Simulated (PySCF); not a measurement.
Several orderings of computed values.

Species are written as SMILES; each is one conformer at its optimised geometry, gas phase, non-relativistic unless stated; the electronic structure was computed with PySCF and density fitting.

Dipoles, sizes and rotational constants follow the conformer. The torsions of the flexible species, by atom-mapped SMILES:
- `[CH3:1][O:2][C@@H:3]1[CH2:4][C@@H:5]([CH3:6])[C@@H:7]1[CH3:8]`: C1–O2–C3–C4 -77°
- `[CH3:1][c:2]1[n:3][n:4][c:5]([Si:6]([CH3:7])([CH3:8])[CH3:9])[s:10]1`: N4–C5–Si6–C7 121°
- `[CH3:1]/[CH:2]=[CH:3]\[CH:4]=[CH:5]\[CH2:6][F:7]`: C2–C3–C4–C5 180°, C4–C5–C6–F7 0°
- `[CH2:1]=[C:2]([CH2:3][OH:4])[C:5]([CH3:6])([CH3:7])[CH3:8]`: C1–C2–C3–O4 18°, C1–C2–C5–C6 14°, H–O4–C3–C2 55°
- `[CH2:1]=[C:2]([C:3]#[N:4])[CH2:5][CH3:6]`: C1–C2–C5–C6 114°
- `[CH2:1]=[CH:2][C@@H:3]1[CH2:4][P@+:5]1([CH3:6])[CH2:7][OH:8]`: C1–C2–C3–C4 -151°, C4–P5–C7–O8 88°, H–O8–C7–P5 174°
- `[CH3:1][C:2](=[S:3])[c:4]1[cH:5][cH:6][cH:7][c:8]([C:9]#[O+:10])[cH:11]1`: C1–C2–C4–C5 28°

The conformers of `FC(F)(F)C/P=P/CCP` aren't listed.

Task: Rank by dipole moment, lowest first (PBE0/pcSseg-1 at GFN2-xTB geometries).
A. `C/C=C\C=C\CF`
B. `Cc1nnc([Si](C)(C)C)s1`
C. `C=C(CO)C(C)(C)C`
D. `CO[C@@H]1C[C@@H](C)[C@@H]1C`

Result: D (1.12 D), A (1.37 D), C (1.83 D), B (2.85 D).

Task: Rank by HOMO energy, highest first (PBE0/pcSseg-1 at GFN2-xTB geometries).
A. `C=C[C@@H]1C[P@+]1(C)CO`
B. `CC1=NN=C([Si](C)(C)C)S1`
C. `C(/CF)=C\C=C/C`
D. `C=C(CO)C(C)(C)C`
E. `C=C(C#N)CC`
F. `CO[C@@H]1C[C@@H](C)[C@@H]1C`

Result: C (-6.41 eV), F (-7.02 eV), D (-7.18 eV), B (-7.33 eV), E (-8.07 eV), A (-11.44 eV).

Task: Give the two extremes of that set in hartree.

Result: `C=C[C@@H]1C[P@+]1(C)CO`: -0.420 Eh; `C/C=C\C=C\CF`: -0.236 Eh.

Task: Rank by smallest rotational constant, highest first (GFN2-xTB).
A. `C(/C=C/CF)=C/C`
B. `CC(=S)C1=CC=CC(C#[O+])=C1`
C. `C=C(C#N)CC`
D. `C=C[C@@H]1C[P@+]1(C)CO`
E. `CO[C@@H]1C[C@@H](C)[C@@H]1C`

Result: C (2.086 GHz), E (1.127 GHz), A (0.955 GHz), D (0.902 GHz), B (0.468 GHz).

Task: Rank by HOMO–LUMO gap, highest first (PBE0/pcSseg-1 at GFN2-xTB geometries).
A. `C/C=C\C=C\CF`
B. `CO[C@@H]1C[C@@H](C)[C@@H]1C`
C. `C=C[C@@H]1C[P@+]1(C)CO`
D. `FC(F)(F)C/P=P/CCP`
E. `CC(=S)c1cccc(C#[O+])c1`
F. `C=C(CO)C(C)(C)C`
G. `C=C(C#N)CC`
H. `CC1=NN=C([Si](C)(C)C)S1`

Result: B (8.50 eV), F (7.62 eV), G (6.72 eV), C (6.36 eV), H (6.24 eV), A (5.80 eV), D (4.23 eV), E (2.35 eV).

Task: By how much do the two ends of that ranking differ?

Result: By 6.15 eV, between `CO[C@@H]1C[C@@H](C)[C@@H]1C` and `CC(=S)c1cccc(C#[O+])c1`.

Cost: 8 timed runs behind this (PBE0/pcSseg-1 NMR shielding; inputs of 13 to 22 atoms) needed 10 s to 2.4 min of wall time each (median 48 s), on one thread of AMD EPYC or Arm Neoverse V1 (where recorded). Some hosts were shared, so the times are rough.
